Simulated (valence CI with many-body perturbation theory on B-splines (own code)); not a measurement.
# Hyperfine factors and g values of Lr21+

Computed by configuration interaction combined with many-body perturbation theory (CI+MBPT): four valence electrons over a frozen Dirac-Fock core [Xe] 4f14 5d10, a basis of 7 s, 7 p, 7 d, 7 f, 4 g, 2 h functions for each j, with the one-electron correlation potential Σ1 (screened to all orders), the two-electron term Σ2, the three-electron term Σ3, Breit, model QED; selected single and double excitations, second order for the rest, scaled by the run's own slope (own B-spline code, finite nucleus).

No measured spectrum was set against this ion. As an estimate, terms of the open shell hold to a few per cent of their energy, and close levels can change places; configurations with another count of f electrons can be misplaced by thousands of cm⁻¹.

A/g_I is the dipole constant over the nuclear g factor μ/I (μ in nuclear magnetons, uniformly magnetised nucleus), B/Q the quadrupole constant per barn. Both hold the static response of the core; the bare values leave it out. Large factors of s and p1/2 electrons are usually good to 5 to 10 %; those of open d and f shells near neutrality can be off by tens of per cent, and small factors of p3/2, d and f electrons come from cancelling terms and can be off by a factor of two or in sign, in half-filled shells by more. B is blank for J = 1/2, where it vanishes, and for nearly pure S terms. Energies count from the lowest level. Levels with J = 0 are left out.

Levels are named by their leading jj configuration (3d3/2^4 stands for four electrons in 3d with j = 3/2), which in mixed levels can hold well under half, so a name can repeat and another be missing. Letters in brackets count levels of one name in rising energy.

```tsv
Level	E (cm⁻¹)	g	A/g_I (MHz)	A/g_I bare	B/Q (MHz/b)	B/Q bare
(5f5/2^2 6s^2) J=4	0.0	0.836	2510	2720	4160	3220
(5f5/2^2 6s^2) J=2	11535	0.758	2500	2330	-2220	-1660
(5f5/2 5f7/2 6s^2) J=5	32056	1.031	1990	2380	5090	3690
(5f5/2 5f7/2 6s^2) J=4	38943	1.072	2010	2520	696	403
(5f5/2 5f7/2 6s^2) J=3	39126	1.081	1840	2260	-1430	-1160
(5f5/2 5f7/2 6s^2) J=6	52394	1.106	1820	2450	7860	5590
(5f5/2 5f7/2 6s^2) J=2	56772	1.162	1640	2150	-2280	-1800
(5f5/2 5f7/2 6s^2) J=1	65212	1.499	784	1420	1700	1230
(5f7/2^2 6s^2) J=4	74283	1.136	1740	2170	-489	-336
(5f7/2^2 6s^2) J=6	77385	1.057	1900	2110	9110	6690
(5f7/2^2 6s^2) J=2	93470	1.241	1300	2200	-3670	-2600
(5f5/2^3 6s) J=4	111890	0.652	-82800	-78600	858	707
(5f5/2^3 6s) J=5	121540	0.935	63000	59700	713	559
(5f5/2^3 6s) J=1	134600	0.297	-210000	-200000	-184	-154
(5f5/2^3 6s) J=2 [a]	138710	1.160	170000	161000	736	507
(5f5/2^2 5f7/2 6s) J=6 [a]	143560	1.071	52400	50100	1670	1110
(5f5/2^3 6s) J=2 [b]	146480	0.518	-119000	-114000	-700	-524
(5f5/2^2 5f7/2 6s) J=5 [a]	149060	0.969	-13800	-12500	528	305
(5f5/2^3 6s) J=3	151680	1.070	108000	103000	1260	930
(5f5/2^2 5f7/2 6s) J=4 [a]	157150	0.987	-35200	-32600	-2020	-1580
(5f5/2^2 5f7/2 6s) J=2 [a]	158220	1.440	115000	110000	-1720	-1400
(5f5/2^2 5f7/2 6s) J=7 [a]	158920	1.136	51400	49500	3380	2250
(5f5/2 6s^2 6p1/2) J=3	159080	0.826	55200	52700	3060	2080
(5f5/2^2 5f7/2 6s) J=3 [a]	159450	1.082	37700	36200	-3260	-2470
(5f5/2^2 5f7/2 6s) J=5 [b]	162040	1.060	56700	54200	-1030	-776
(5f5/2^2 5f7/2 6s) J=4 [b]	168010	1.183	69500	66600	-173	-278
(5f5/2^2 5f7/2 6s) J=6 [b]	169070	0.944	-40200	-37500	4390	3140
(5f5/2^2 5f7/2 6s) J=1 [a]	169170	1.041	-137000	-129000	-1430	-1040
(5f5/2 6s^2 6p1/2) J=2	170430	0.874	-49000	-45900	1480	742
(5f5/2^2 5f7/2 6s) J=8	170610	1.170	55300	53300	5420	3640
(5f5/2^2 5f7/2 6s) J=2 [b]	170670	1.135	27100	26400	-554	-402
(5f5/2^2 5f7/2 6s) J=4 [c]	171680	1.073	63000	60100	-189	-127
(5f5/2^2 5f7/2 6s) J=3 [b]	173090	0.989	12400	12100	-697	-528
(5f5/2^2 5f7/2 6s) J=3 [c]	177370	1.115	19800	19500	866	584
(5f5/2^2 5f7/2 6s) J=5 [c]	179670	1.201	45600	44100	2870	1850
(5f5/2^2 5f7/2 6s) J=6 [c]	180670	1.167	64900	62200	1940	1180
(5f5/2^2 5f7/2 6s) J=7 [b]	180670	0.973	-38400	-35700	7620	5410
```

Time and hardware: the calculation behind this took 7.3 min (wall time) on one thread of Intel Xeon at 2.3 GHz. The host was shared with other jobs.
